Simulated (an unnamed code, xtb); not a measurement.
One start, two levels: C2H8F2Si2 (intended: SMILES C[Si@@H](F)[Si@@H](C)F), every atom displaced at random, sigma 0.45 A.

```xyz
14

C      0.1195     1.2856    -1.5821
Si     0.0550     1.3560     0.3545
F     -1.6294     1.0513     0.8162
Si     0.4011    -0.4287    -0.2063
C     -0.5203    -1.3629     1.4867
F     -0.7483    -0.7048    -0.4161
H     -0.5159     0.9165    -3.1869
H     -0.6003     2.5168    -2.0112
H      0.7284     0.9229    -1.8490
H      0.8920     1.6408     0.6927
H      2.2203    -1.0065     0.0621
H      0.8348    -1.2480     2.4087
H     -1.5478    -1.5275     1.4301
H      0.3110    -3.4118     2.0006
```
Charge 0, spin multiplicity 1.

With GFN2-xTB as run in xtb the first stationary point (very flat minimum (lowest mode 14 cm⁻¹; its symmetry is not resolved)) lies 1101.7 kcal/mol below the start; the intended bonds are there; point group C2.

Task: What does PBE0/def2-TZVP, restricted in the unnamed code give from the same start?

Result: The same connectivity: the first stationary point (minimum) lies 906.2 kcal/mol below the start; the intended bonds are there; point group C2.
Bond lengths (Å): C1–Si2 1.860, C1–H7 1.092, C1–H8 1.093, C1–H9 1.094, Si2–F3 1.613, Si2–Si4 2.357, Si2–H10 1.491, Si4–C5 1.860, Si4–F6 1.613, Si4–H11 1.491, C5–H12 1.094, C5–H13 1.092, C5–H14 1.093; angles (°): Si2–C1–H7 111.2, Si2–C1–H8 110.7, Si2–C1–H9 110.1, H7–C1–H8 108.6, H7–C1–H9 108.1, H8–C1–H9 108.1, C1–Si2–F3 108.8, C1–Si2–Si4 113.4, C1–Si2–H10 110.2, F3–Si2–Si4 108.5, F3–Si2–H10 106.4, Si4–Si2–H10 109.3, Si2–Si4–C5 113.3, Si2–Si4–F6 108.5 (the first ones only).  Bonds are judged by distance (1.2 times the sum of covalent radii, 1.32 for bridging hydrogen, 1.5 where pieces are held stiffly; atoms across a flat four-ring of two O, N, S or halogen bridges, and doubly bridged s-block atoms, are not joined).
